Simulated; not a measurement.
Ir25+, configuration [Ar] 3d10 4s2 4p4 4d10 4f6 5d2 (not the ground configuration).

All-electron calculation, Dirac Kohn-Sham, BP86, spin-unpolarised, spherical densities, point nucleus; open shells are shared between the two j in proportion to 2j + 1. Program: a radial shooting solver on a logarithmic mesh with Libxc functionals.

Energy parts (hartree):
part                       energy
total                 -17530.9266
kinetic                20020.6675
electron-nucleus      -42434.9486
Hartree                 5200.2049
exchange-correlation    -316.8504

Orbitals (lengths in bohr, moments of r in powers of bohr; r(max) is where P^2 peaks):
orbital     occ.  eigenvalue (hartree)  <1/r>   r(max)      <r^2>  small-component weight
1s1/2          2             -2825.019  92.27  0.01081  0.0004192                8.51e-02
2s1/2          2             -518.9330  22.58  0.06248   0.006355                1.94e-02
2p1/2          2             -498.3930  22.53  0.04618   0.004514                1.95e-02
2p3/2          4             -438.5140  18.59  0.05334   0.005707                1.74e-02
3s1/2          2             -144.4913  8.310   0.1757    0.04116                6.48e-03
3p1/2          2             -135.3144  8.220   0.1642    0.03761                6.42e-03
3p3/2          4             -122.1356  7.199   0.1787    0.04397                5.83e-03
3d3/2          4             -106.8462  7.089   0.1395    0.03384                5.71e-03
3d5/2          6             -103.9986  6.854   0.1435    0.03557                5.55e-03
4s1/2          2             -52.44404  3.665   0.3900     0.1865                2.37e-03
4p1/2    1.33333             -48.52016  3.572   0.3874     0.1879                2.30e-03
4p3/2    2.66667             -45.01453  3.232   0.4145     0.2136                2.10e-03
4d3/2          4             -38.57476  3.076   0.4035     0.2143                1.94e-03
4d5/2          6             -37.87281  2.999   0.4113     0.2222                1.89e-03
4f5/2    2.57143             -29.77718  2.762   0.3541     0.2078                1.62e-03
4f7/2    3.42857             -29.60199  2.735   0.3573     0.2111                1.60e-03
5d3/2        0.8             -20.07933  1.583   0.8572     0.8343                8.09e-04
5d5/2        1.2             -19.84474  1.556   0.8693     0.8553                7.96e-04

The highest occupied level is 5d5/2 at -540.00 eV. The density falls to 0.001 e/bohr^3 at r = 1.75 bohr. Summed over all electrons, <r^2> = 7.063 bohr^2, which gives a Langevin (diamagnetic) susceptibility term of -5.59 x 10^-6 cm^3/mol.

Cost: the calculation behind this needed 0.14 s on one thread (processor not recorded).
